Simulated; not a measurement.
```yaml
crystal:
  periodic: [false, false, false]
  atoms:
    - {symbol: O, position_ang: [1.724788, 1.050904, -0.672459]}
    - {symbol: B, position_ang: [0.636266, 0.603676, 0.026270]}
    - {symbol: C, position_ang: [0.440821, -0.994948, 0.072440]}
    - {symbol: C, position_ang: [-0.917969, -1.523826, -0.485314]}
    - {symbol: Zn, position_ang: [-1.777450, 0.207935, -0.094591]}
    - {symbol: C, position_ang: [-0.464119, 1.539803, 0.611773]}
    - {symbol: H, position_ang: [1.800078, 2.008244, -0.649442]}
    - {symbol: H, position_ang: [1.284811, -1.474044, -0.436988]}
    - {symbol: H, position_ang: [0.506199, -1.285084, 1.130527]}
    - {symbol: H, position_ang: [-0.865287, -1.713702, -1.558777]}
    - {symbol: H, position_ang: [-1.274530, -2.424664, 0.009809]}
    - {symbol: H, position_ang: [-0.632381, 1.407880, 1.687576]}
    - {symbol: H, position_ang: [-0.461227, 2.597827, 0.359176]}
basis:
  gaussian: {orbitals: x2c-TZVPPall}
total_charge: -2
hamiltonian: {xc: {name: HSE06}, dispersion: d4}
```

```sh
$ dft run in.yaml --threads 2 --pin off --events-out ev --progress --plain --max-ram 32768MiB --backend cuda --devices 0, --max-vram 18GiB
```

Output, abridged:

```
Functional definition: HSE06
1859 factors; their error is unknown
122 factors; integrals over basis functions are off by at most 3.8e-7 eV
mean field evaluation 1: about -54796.5277 eV, gradient 6.3e1 eV
mean field evaluation 2: about -54768.3432 eV, gradient 1.2e2 eV
mean field evaluation 4: about -54803.6786 eV, gradient 1.2e1 eV
mean field evaluation 8: about -54803.8744 eV, gradient 3.6e-1 eV
mean field evaluation 16: about -54804.0550 eV, gradient 4.2e-3 eV
mean field -54804.05495448 eV, -2014.0118720545 hartree, gradient 6.3e-5 eV, S^2 0.000000; 1 other end points of the search recorded, 0 dependent functions left out
reference -54804.05499673 eV, -2014.0118736072 hartree; 35, 35 occupied and 282, 282 virtual orbitals, 1859 factors
Total energy: -54804.36954283 eV, -2014.0234329632 hartree
Relativity: scalar
```

Problem. What is wrong with this run?

Solution. The charge is far from anything that the molecule holds. The run converged. The result belongs to that input, not to the molecule as meant.

HSE06 is defined as in plane-wave codes.
